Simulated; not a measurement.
Reactions of diethyl ether (`CCOCC`).

Computed with an electronic-structure code on PBE0-D4/def2-TZVP structures; ΔE is electronic, products minus reactants. CCSD(T)/CBS adds triple-zeta CCSD(T) − MP2 to the extrapolated MP2 energy (def2 sets, frozen cores). This one scheme is used for every species, atoms too. Functionals use def2-TZVPP. B3LYP here is the variant with VWN-RPA as its local correlation; programs differ in this. Open shells (•) are unrestricted, without spin–orbit coupling. Bonds to Br are less sure, by a few kJ/mol each and by 10 to 20 or more in all where they break to atoms, as the def2 sets lack core-valence functions. Scalar relativity is left out up to krypton. One conformer a species, not always the lowest.

```tsv
reaction	B3LYP-D4 (kJ/mol)	HF/CBS(def2) (kJ/mol)	MP2/CBS(def2) (kJ/mol)	r2SCAN-D4 (kJ/mol)	CCSD(T)/CBS(def2) (kJ/mol)
`CCOCC` + `[OH]`• → `[CH2]COCC`• + H₂O	-58	-10	-80	-67	-64
`CCOCC` + `OC(=S)S` → `CCOC(=S)S` + `CCO`	19	25	15	18	16
`CCOCC` + H• → `[CH2]COCC`• + H₂	-8	5	24	-11	4
`CCOCC` + `O[SiH](O)Br` → `CO[SiH](O)Br` + `CCOC`	54	49	66	60	62
`CCOCC` + `[NH2][Al]([F])[SH]` → `C[S][Al]([NH2])[F]` + `CCOC`	26	29	28	28	29
`CCOCC` + `OBCl` → `CCOBCl` + `CCO`	10	6	11	12	10
`CCOCC` + `CF` → `CCOCCF` + CH₄	-20	-23	-20	-23	-20
`CCOCC` + `[SiH]S` → `CS[SiH]` + `CCOC`	11	17	10	10	13
`CCOCC` + `SCc1ccccc1` → `CCSCc1ccccc1` + `CCO`	-29	-9	-43	-29	-34
`CCOCC` + `[NH2][AlH2]` → `CC[NH][AlH2]` + `CCO`	5	8	2	6	4
```

Largest T1 diagnostic: 0.017, for `OC(=S)S`.

Wall-clock times of runs on species here (2 to 22 atoms): PBE0-D4/def2-TZVPP single point (24 runs), 0.05 to 8 s each on 2 to 8 threads, plus one NVIDIA H100 GPU for 4 of the runs; PBE0-D4/def2-TZVP vibrational analysis (19 runs), 0.15 s to 5.2 min each on 2 to 8 threads, plus one NVIDIA H100 GPU for one of the runs. They ran on various AMD EPYC, Arm Neoverse and Intel Xeon processors (where recorded). Some hosts and some GPUs were shared, and the program was a development build.
